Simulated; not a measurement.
Computed with an electronic-structure code on PBE0-D4/def2-TZVP structures; ΔE is electronic, products minus reactants. CBS: MP2 limit from def2 TZ/QZ plus the TZ coupled-cluster correction, frozen cores. This one scheme is used for every species. DFT in def2-TZVPP. B3LYP here is the variant with VWN-RPA as its local correlation; programs differ in this. One conformer a species, not always the lowest.

Consider the ligand exchange at the Si–N bond: `C[SiH](C)[NH][AlH2]` + `S[SiH2]Cl` → `C[SiH](C)S[SiH2]Cl` + `[NH2][AlH2]`.

| level | ΔE (kJ/mol) |
| --- | --- |
| PBE-D4 | -25.4 |
| ωB97X-V | -16.8 |
| ωB97M-V | -16.9 |
| PBE | -18.0 |
| B3LYP | -6.3 |
| HF/def2-TZVPP | 1.2 |
| HF/def2-QZVPP | 2.4 |
| HF/CBS(def2) | 2.6 |

Problem. What does CCSD(T)/CBS give? (An estimate is asked.)

Solution. The program gave: -17.0 kJ/mol. The listed levels differ from it by -8.4, 0.2, 0.1, -1.0, 10.7, 18.2, 19.4, 19.6 kJ/mol.

Largest T1 diagnostic among the species: 0.011.

In def2-TZVPP, CCSD(T) changes the Hartree–Fock value by −13.5 kJ/mol (the triples alone add −3.2 kJ/mol) and MP2 changes it by −19.9 kJ/mol. The D4 term adds −12.0 kJ/mol with B3LYP and −7.0 kJ/mol with PBE0; it sums over pairs of atoms, weighted by their polarisabilities, and B3LYP, whose exchange is more repulsive, gets the larger term.

CCSD(T)/CBS has its own doubt, a few kJ/mol and more with outer-core shells, so smaller differences from it don't rank the levels.

Wall-clock times of runs on species here (6 to 15 atoms): PBE-D4/def2-TZVPP single point (4 runs), 1.6 to 11 s each on 2 to 4 threads, plus one NVIDIA H100 GPU for one of the runs; CCSD(T)/def2-QZVPP single point, 77 s on 2 threads. They ran on AMD EPYC 7B13 or AMD EPYC 7R13 (where recorded). Some hosts and some GPUs were shared, and the program was a development build.
